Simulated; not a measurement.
**Molecular dynamics of HOTe, charge -1**

Input file:

```yaml
crystal:
  periodic: [false, false, false]
  atoms:
    - { symbol: O, position_ang: [0.217784, 1.502661, 0.286064] }
    - { symbol: Te, position_ang: [-0.631749, -0.089372, -0.354928] }
    - { symbol: H, position_ang: [0.413955, -1.413299, 0.068864] }
total_charge: -1
magnetization:
  spin_polarized: true
basis:
  gaussian: { orbitals: def2-SVP }
hamiltonian:
  xc: pbe0
  dispersion: d4
md:
  timestep: 0.5
  n_steps: 150
  ensemble: nvt_langevin
  temperature: 1000.0
  initial_velocities: maxwell_boltzmann
  seed: 39379
  friction: 0.05
  temperature_schedule:
    - { n_steps: 37, end_temperature: 1000.0 }
    - { n_steps: 113, end_temperature: 3000.0 }
```

Command:

```bash
$ dft run input.yaml --threads 1 --pin off --max-ram 2048MiB --backend cpu --events-out ev --progress --plain --runs-dir out
```

It starts from a relaxed structure.

Output, in part (step lines, the closing report, with atoms numbered from 0):

```
md step     0: t =     0.00 fs  T =   666.7 K (target 1000.0 K)  F+E_penalty+E_count = -9351.59177294 eV  E_kin = 0.258520 eV  (38 SCF iters)
[... lines left out ...]
Total energy: -9351.14790227 eV, -343.6483469728 hartree
Atom 0 at     0.020322     1.554240     0.250565 Å, force     2.317598     5.617781     1.399712 eV/Å
Atom 1 at    -0.635251    -0.019685    -0.146997 Å, force    -2.226707    -5.695136    -1.312836 eV/Å
Atom 2 at     0.299710    -1.201995     0.788203 Å, force    -0.090892     0.077356    -0.086877 eV/Å
Dipole moment:    -0.358964    -0.484622    -0.258215 e Å
```

The steps, from the saved trajectory:

| time (fs) | T (K) | potential energy less start (eV) |
| --- | --- | --- |
| 0.0 | 667 | 0.000 |
| 2.5 | 584 | 0.047 |
| 5.0 | 875 | 0.083 |
| 7.5 | 1089 | 0.083 |
| 10.0 | 1637 | 0.064 |
| 12.5 | 1315 | 0.058 |
| 15.0 | 920 | 0.073 |
| 17.5 | 593 | 0.030 |
| 20.0 | 671 | 0.004 |
| 22.5 | 645 | 0.046 |
| 25.0 | 399 | 0.079 |
| 27.5 | 721 | 0.118 |
| 30.0 | 841 | 0.192 |
| 32.5 | 954 | 0.312 |
| 35.0 | 618 | 0.401 |
| 37.5 | 872 | 0.433 |
| 40.0 | 1119 | 0.511 |
| 42.5 | 1295 | 0.583 |
| 45.0 | 1293 | 0.506 |
| 47.5 | 2491 | 0.346 |
| 50.0 | 3541 | 0.185 |
| 52.5 | 3175 | 0.283 |
| 55.0 | 3307 | 0.250 |
| 57.5 | 4586 | 0.049 |
| 60.0 | 2651 | 0.264 |
| 62.5 | 1826 | 0.617 |
| 65.0 | 1445 | 0.839 |
| 67.5 | 1492 | 1.018 |
| 70.0 | 2037 | 1.128 |
| 72.5 | 3269 | 0.930 |
| 75.0 | 2929 | 0.444 |

All steps were run. The schedule's set-point averaged 2336 K over the second half and the system 2285 K. A run of 0.075 ps of so small a system gives no equilibrium averages. Limits of this set-up: an anion without diffuse functions, the dipole of an ion depends on the origin.

The same pairs are bonded in the first frame and the last. Pairs count as bonded within 1.25 times the sum of covalent radii (0.12 Å more for H–H).

Last frame:

```xyz
3
Properties=species:S:1:pos:R:3
O 0.020 1.554 0.251
Te -0.635 -0.020 -0.147
H 0.300 -1.202 0.788
```

Run time: 3.4 min on 1 thread of Intel(R) Xeon(R) 6975P-C (Granite Rapids), on a shared host, peak memory 0.13 GiB.
